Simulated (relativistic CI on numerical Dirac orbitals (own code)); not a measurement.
## Inner-shell lines of Fe¹²⁺

Computed by Dirac-Coulomb-Breit CI, separate exchange-only KLI orbitals for each configuration, model QED, unscaled Slater integrals (own radial code, finite nucleus).

Configuration list (outside the closed core 1s2 2s2): 2p6 3s2 3p2, 2p5 3s2 3p2 3d, 2p5 3s2 3p2 4s, 2p5 3s2 3p2 4d, 2p5 3s 3p3 4s, 2p6 3s 3p3. Levels of other configurations are missing.

The table holds the strongest lines. The upper levels have an inner-shell vacancy. Auger decay, open to those above the ionisation limit, is not computed, and radiative decays to configurations outside the model are missing too. Absolute energies can be off by a few tenths of a per cent, and with unscaled integrals term splittings come out 10 to 25 % too wide, so close lines can change order. LS names give the leading component, which can be well under half, for lower levels too. Brackets number the levels in order of energy.

```csv
λ (Å),Upper,Lower,A (s⁻¹),gA (s⁻¹)
16.0535,2p5 3s2 3p2 3d 3G°_3 [105],2p6 3s2 3p2 1D_2 [4],2.35e+12,1.64e+13
15.9376,2p5 3s2 3p2 3d 3D°_3 [109],2p6 3s2 3p2 3P_2 [3],1.86e+12,1.30e+13
15.903,2p5 3s2 3p2 3d 3F°_3 [135],2p6 3s2 3p2 1D_2 [4],1.90e+12,1.33e+13
15.8696,2p5 3s2 3p2 3d 3D°_1 [160],2p6 3s2 3p2 1S_0 [5],6.32e+12,1.90e+13
15.8694,2p5 3s2 3p2 3d 3D°_3 [140],2p6 3s2 3p2 1D_2 [4],1.80e+12,1.26e+13
15.8333,2p5 3s2 3p2 3d 3F°_2 [128],2p6 3s2 3p2 3P_1 [2],3.23e+12,1.61e+13
15.8324,2p5 3s2 3p2 3d 1F°_3 [145],2p6 3s2 3p2 1D_2 [4],3.73e+12,2.61e+13
15.8217,2p5 3s2 3p2 3d 3D°_1 [127],2p6 3s2 3p2 3P_0 [1],5.74e+12,1.72e+13
15.8214,2p5 3s2 3p2 3d 1D°_2 [147],2p6 3s2 3p2 1D_2 [4],7.44e+12,3.72e+13
15.8199,2p5 3s2 3p2 3d 3F°_3 [135],2p6 3s2 3p2 3P_2 [3],3.71e+12,2.60e+13
15.8113,2p5 3s2 3p2 3d 3F°_2 [131],2p6 3s2 3p2 3P_1 [2],3.64e+12,1.82e+13
15.8094,2p5 3s2 3p2 3d 3D°_1 [132],2p6 3s2 3p2 3P_1 [2],5.08e+12,1.52e+13
15.8039,2p5 3s2 3p2 3d 1F°_3 [136],2p6 3s2 3p2 3P_2 [3],2.50e+12,1.75e+13
15.7981,2p5 3s2 3p2 3d 3P°_2 [138],2p6 3s2 3p2 3P_2 [3],4.24e+12,2.12e+13
15.791,2p5 3s2 3p2 3d 3D°_2 [139],2p6 3s2 3p2 3P_2 [3],6.12e+12,3.06e+13
15.7866,2p5 3s2 3p2 3d 3D°_3 [140],2p6 3s2 3p2 3P_2 [3],3.62e+12,2.53e+13
15.7667,2p5 3s2 3p2 3d 3D°_2 [139],2p6 3s2 3p2 3P_1 [2],2.33e+12,1.17e+13
15.7631,2p5 3s2 3p2 3d 3P°_1 [143],2p6 3s2 3p2 3P_2 [3],1.04e+13,3.11e+13
15.76,2p5 3s2 3p2 3d 3D°_3 [156],2p6 3s2 3p2 1D_2 [4],1.93e+12,1.35e+13
15.7571,2p5 3s2 3p2 3d 3P°_0 [141],2p6 3s2 3p2 3P_1 [2],1.84e+13,1.84e+13
15.7565,2p5 3s2 3p2 3d 1F°_3 [158],2p6 3s2 3p2 1D_2 [4],6.96e+12,4.87e+13
15.7539,2p5 3s2 3p2 3d 3P°_1 [137],2p6 3s2 3p2 3P_0 [1],6.16e+12,1.85e+13
15.7435,2p5 3s2 3p2 3d 3D°_1 [142],2p6 3s2 3p2 3P_1 [2],5.65e+12,1.69e+13
15.7375,2p5 3s2 3p2 3d 1P°_1 [170],2p6 3s2 3p2 1S_0 [5],1.18e+13,3.53e+13
15.7197,2p5 3s2 3p2 3d 3D°_1 [149],2p6 3s2 3p2 3P_2 [3],5.62e+12,1.69e+13
15.7151,2p5 3s2 3p2 3d 1D°_2 [147],2p6 3s2 3p2 3P_1 [2],2.81e+12,1.40e+13
15.7085,2p5 3s2 3p2 3d 3D°_2 [152],2p6 3s2 3p2 3P_2 [3],2.62e+12,1.31e+13
15.6896,2p5 3s2 3p2 3d 1P°_1 [163],2p6 3s2 3p2 1D_2 [4],1.06e+13,3.19e+13
15.6784,2p5 3s2 3p2 3d 3D°_3 [156],2p6 3s2 3p2 3P_2 [3],2.79e+12,1.95e+13
15.6409,2p5 3s2 3p2 3d 1D°_2 [168],2p6 3s2 3p2 1D_2 [4],3.39e+12,1.69e+13
15.6119,2p5 3s2 3p2 3d 3D°_3 [169],2p6 3s2 3p2 1D_2 [4],1.74e+12,1.22e+13
13.4841,2p5 3s2 3p2 4d 3D°_3 [299],2p6 3s2 3p2 3P_2 [3],1.92e+12,1.35e+13
13.4567,2p5 3s2 3p2 4d 1P°_1 [340],2p6 3s2 3p2 1D_2 [4],4.42e+12,1.33e+13
13.318,2p5 3s2 3p2 4d 3D°_3 [390],2p6 3s2 3p2 3P_2 [3],2.26e+12,1.59e+13
13.313,2p5 3s2 3p2 4d 1F°_3 [424],2p6 3s2 3p2 1D_2 [4],3.04e+12,2.13e+13
```

The run behind this took 0.81 s on one thread (processor not recorded).
